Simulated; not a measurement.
Computed order of ionisation of dubnium. At each step one electron was removed from each of the four highest sub-shells of the ion before, moves of one valence electron (up to charge 6) and the configuration listed by NIST were tried, and the lowest configuration was kept. Calculated with a radial shooting solver on a logarithmic mesh with Libxc functionals: Dirac Kohn-Sham, BLYP, spin-unpolarised, spherical densities, finite nucleus; Fermi nuclear charge, rms radius of each element as measured or else 0.836 A^(1/3) + 0.57 fm. Sub-shells are occupied by j as written (lower j first in brackets).

\begin{tabular}{lrrrrrr}
species & lowest configuration found & NIST configuration & margin to the next tried (eV) & IE (eV) & NIST IE (eV) & kind \\ \hline
Db & [Rn] 5f14 6d(3/2: 3, 5/2: 0) 7s2 & same & 1.642 & 6.937 & 6.8 & theory \\
Db+ & [Rn] 5f14 6d(3/2: 2, 5/2: 0) 7s2 & same & 2.228 & 15.701 & 14 & theory \\
Db2+ & [Rn] 5f14 6d(3/2: 1, 5/2: 0) 7s2 & [Rn] 5f14 6d(3/2: 2, 5/2: 0) 7s1 lies 1.047 eV higher & 1.047 & 25.312 & 23 & theory \\
Db3+ & [Rn] 5f14 6d(3/2: 1, 5/2: 0) 7s1 & [Rn] 5f14 6d(3/2: 2, 5/2: 0) lies 0.137 eV higher & 0.137 & 33.579 & 33 & theory \\
Db4+ & [Rn] 5f14 6d(3/2: 1, 5/2: 0) & same & 1.452 & 44.877 & 43 & theory \\
Db5+ & [Rn] 5f14 & same & 25.394 & 84.469 & 86 & theory \\
Db6+ & [Rn] 5f(5/2: 6, 7/2: 7) & same & 3.520 & 105.33 & 99 & theory \\
Db7+ & [Rn] 5f(5/2: 6, 7/2: 6) & same & 2.669 & 125.78 & 126 & theory \\
Db8+ & [Hg] 5f(5/2: 6, 7/2: 6) 6p(1/2: 2, 3/2: 3) & [Rn] 5f(5/2: 6, 7/2: 5) lies 1.408 eV higher & 1.408 & 142.26 & 145 & theory \\
Db9+ & [Hg] 5f(5/2: 6, 7/2: 6) 6p(1/2: 2, 3/2: 2) & differs (not computed) & 3.348 & 159.09 & 172 & theory \\
Db10+ & [Hg] 5f(5/2: 6, 7/2: 6) 6p(1/2: 2, 3/2: 1) & differs (not computed) & 5.402 & 176.27 & 196 & theory \\
Db11+ & [Hg] 5f(5/2: 6, 7/2: 6) 6p(1/2: 2, 3/2: 0) & differs (not computed) & 7.569 & 203.60 & 221 & theory \\
Db12+ & [Hg] 5f(5/2: 6, 7/2: 5) 6p(1/2: 2, 3/2: 0) & differs (not computed) & 4.012 & 228.66 & 254 & theory \\
Db13+ & [Hg] 5f(5/2: 6, 7/2: 4) 6p(1/2: 2, 3/2: 0) & differs (not computed) & 4.163 & 254.46 & 274 & theory \\
\end{tabular}

Reference values: NIST Atomic Spectra Database (exp. = measured, semi-emp. = semi-empirical, theory = theoretical value adopted there). Spin polarisation and multiplet splitting are left out, so open shells lie too high by an amount that depends on their filling.

Beside tabulated values, note that spin-unpolarised runs miss the spin-polarisation part of the exchange energy of open shells.

Time and hardware: 15 timed runs behind this took 0.24 to 5.3 s of wall time each (median 0.25 s), on one thread (processor not recorded).
